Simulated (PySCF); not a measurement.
# Radial density of Ra(51+) (radium, charge +51)

UHF, [Kr] 4d1, 2D determinant. Calculation: PySCF 2.14, in an even-tempered Gaussian basis (18 s from 6.6 bohr⁻², ratio 2.5; 14 p from 8.6 bohr⁻², ratio 2.5; 8 d from 8.6 bohr⁻², ratio 2.5; 4 f from 35 bohr⁻², ratio 2.7; 3 g from 53 bohr⁻², ratio 2.7); the spin-free X2C one-electron Hamiltonian (Gaussian nucleus).

| r (bohr) | 4πr²ρ (e/bohr) | 4πr²(ρα − ρβ) |
| --- | --- | --- |
| 0.0132 | 119.1 | 0.0025 |
| 0.0223 | 115.7 | 0.0306 |
| 0.0375 | 163.8 | 0.2521 |
| 0.0630 | 140.1 | 1.1534 |
| 0.106 | 143.0 | 1.5524 |
| 0.178 | 97.61 | 0.0509 |
| 0.300 | 45.76 | 4.1165 |
| 0.505 | 8.064 | 0.8806 |
| 0.849 | 0.02195 | 0.0040 |

Densities and radii are taken from the X2C orbitals without a picture-change correction, which distorts them close to the nucleus.

Spin-orbit coupling, absent here, splits the open shell strongly.
